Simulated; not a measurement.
The gradient vanishes at this geometry of ZrH4.

```xyz
5

Zr     0.0000     0.0000     0.0000
H      1.9245     0.0000     0.0000
H      0.0000     1.9245     0.0000
H     -1.9245     0.0000     0.0000
H      0.0000    -1.9245     0.0000
```
Charge 0, spin multiplicity 1.

Question: Is this stationary point a minimum or a saddle point for PBE0-D3(BJ)/def2-TZVP with def2 ECPs, restricted? Give the evidence from the Hessian.

Answer: Saddle of order 4, 1600i, 1174i, 979i, 979i cm⁻¹. Modes (cm⁻¹): 1600i, 1174i, 979i, 979i, 637, 1438, 1438, 1667, 1720. The lowest imaginary mode moves mainly H2, H3, H4, H5. Stepping along it and relaxing lowers the energy by 3.07 eV: the bonds are kept, in a shape that is tetrahedral (that point against this one: H–Zr 1.84 against 1.92 Å; sorted bond angles differing by up to 71°), and the point group is then Td (minimum). The finite-difference Hessian keeps the D3 coordination weights fixed.
